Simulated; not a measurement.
Values are calculated unless marked as measured or tabulated.
Problem. Ionisation of Rn+, [Hg] 6p5, to Rn2+, [Hg] 6p4, under several functionals. Scalar-relativistic Kohn-Sham, spin-unpolarised, spherical densities, finite nucleus; a radial shooting solver on a logarithmic mesh with Libxc functionals. Known Delta-SCF values: Wu-Cohen GGA 20.445 eV. What does BLYP give, and what is its highest occupied eigenvalue?

Solution. 20.220 eV by Delta-SCF; the 6p eigenvalue is -15.774 eV. NIST: 19.0 eV (theoretical).

Beside tabulated values, note that spin-unpolarised runs miss the spin-polarisation part of the exchange energy of open shells, and scalar-relativistic runs lack spin-orbit coupling.

Timing: 10 timed runs behind this took 0.19 to 0.22 s of wall time each (median 0.21 s), on one thread (processor not recorded).
